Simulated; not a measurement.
Frontier orbitals of CH4FInOS, SMILES `C[O][In]([F])[SH]`.

The species carries charge 0 and has multiplicity 1. Correlated methods include outer-core shells of In, which these sets cover unevenly. In takes the def2 core potential. All single points use the PBE0-D4/def2-TZVP geometry. It is one conformer, not always the lowest. Basis def2-TZVPP, the Gaussian-basis code of the program.

| functional | HOMO (eV) | LUMO (eV) | gap (eV) |
| --- | --- | --- | --- |
| LDA (SPW92) | -6.56 | -3.36 | 3.20 |
| PBE | -6.39 | -3.03 | 3.36 |
| PBE0 | -7.87 | -2.14 | 5.73 |
| r2SCANh | -7.25 | -2.50 | 4.75 |
| CAM-B3LYP | -9.28 | -1.20 | 8.08 |
| ωB97M-V | -10.18 | -0.22 | 9.96 |

From PBE to PBE0 the HOMO moves by −1.48 eV and the LUMO by +0.89 eV, and with ωB97M-V by −3.79 and +2.81 eV, so the gap grows from 3.36 to 9.96 eV with exact exchange.

Wall-clock times of runs on this molecule (9 atoms): PBE0-D4/def2-TZVPP single point, 2.5 s; PBE0-D4/def2-TZVP vibrational analysis, 2 min. They ran on 4 threads of Intel Xeon at 2.8 GHz. The hosts were shared, and the program was a development build.
